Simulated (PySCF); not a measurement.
A species of formula C7H13ClSi has this rotational fingerprint, computed with PBE0/pcSseg-1 in PySCF (dipole) on a GFN2-xTB geometry, gas phase:

- Rotational constants: A = 1464, B = 784.7, C = 584.6 MHz
- Dipole components: |μa| = 1.93 D, |μb| = 1.02 D, |μc| = 0.27 D
- Inertial defect: -124.77 u·Å²
- κ: -0.55

Question: Which candidate fits, each taken in the one conformer that was computed?
A. `[CH3:1][SiH:2]([CH3:3])[CH2:4][CH2:5][C:6]#[C:7][CH2:8][Cl:9]` with C1–Si2–C4–C5 179°, Si2–C4–C5–C6 -177°
B. `[SiH3:1][C@@H:2]1[CH2:3][CH2:4][CH2:5]/[C:6](=[CH:7]\[Cl:8])[CH2:9]1` with Si1–C2–C3–C4 178°, C2–C3–C4–C5 58°, C3–C4–C5–C6 -56°, C4–C5–C6–C7 -120°
C. `[CH3:1][C@H:2]1[CH2:3][CH2:4][SiH2:5]/[C:6](=[CH:7]\[Cl:8])[CH2:9]1` with C1–C2–C3–C4 -168°, C2–C3–C4–Si5 -57°, C3–C4–Si5–C6 40°, C4–Si5–C6–C7 139°
D. `[CH2:1]=[C:2]([CH2:3][Cl:4])[C@@H:5]1[CH2:6][CH2:7][CH2:8][SiH2:9]1` with C1–C2–C3–Cl4 -109°, C1–C2–C5–C6 10°, C2–C5–C6–C7 -168°, C5–C6–C7–C8 54°, C6–C7–C8–Si9 -38°, C7–C8–Si9–C5 11°
E. `[CH3:1][C@@H:2]1[CH2:3][SiH2:4][CH2:5]/[C:6](=[CH:7]/[Cl:8])[CH2:9]1` with C1–C2–C3–Si4 -178°, C2–C3–Si4–C5 43°, C3–Si4–C5–C6 -43°, Si4–C5–C6–C7 -115°
F. `[CH2:1]=[C:2]([CH3:3])[Si@H:4]([Cl:5])[CH2:6][CH:7]1[CH2:8][CH2:9]1` with C1–C2–Si4–Cl5 31°, C2–Si4–C6–C7 -62°, Si4–C6–C7–C8 154°

Answer: F. It is C=C(C)[Si@H](Cl)CC1CC1, an asymmetric top, point group C1. The candidates at the same level (rigid rotor, commonest isotopes):

```csv
SMILES,A (MHz),B (MHz),C (MHz),μa (D),μb (D),μc (D),Δ (u·Å²),point group,rotor
[SiH3][C@@H]1CCC/C(=C\Cl)C1,2524,546.3,475.4,1.55,0.36,0.18,-62.22,C1,near-prolate asymmetric top
C[SiH](C)CCC#CCCl,3130,293.0,280.0,2.10,0.97,1.50,-80.96,C1,near-prolate asymmetric top
C=C(CCl)[C@@H]1CCC[SiH2]1,1959,657.4,614.8,1.76,0.48,1.04,-204.74,C1,near-prolate asymmetric top
C[C@@H]1C[SiH2]C/C(=C/Cl)C1,1548,822.0,592.3,1.81,0.20,0.46,-88.15,C1,asymmetric top
C[C@H]1CC[SiH2]/C(=C\Cl)C1,2001,693.6,547.8,2.13,0.51,0.05,-58.71,C1,asymmetric top
C=C(C)[Si@H](Cl)CC1CC1,1464,784.7,584.6,1.93,1.02,0.27,-124.77,C1,asymmetric top
```

`C[SiH](C)CCC#CCCl` has A 114 % too high; `C[C@H]1CC[SiH2]/C(=C\Cl)C1` has A 37 % too high; `C=C(CCl)[C@@H]1CCC[SiH2]1` has A 34 % too high; `[SiH3][C@@H]1CCC/C(=C\Cl)C1` has A 72 % too high; `C[C@@H]1C[SiH2]C/C(=C/Cl)C1` has A 6 % too high. No structure here is proved a minimum.

Cost: 6 timed runs behind this (PBE0/pcSseg-1 NMR shielding; inputs of 22 atoms) needed 52 s to 1.8 min of wall time each (median 55 s), on one thread of various Arm Neoverse and Intel Xeon processors. The hosts were shared, so the times are rough.
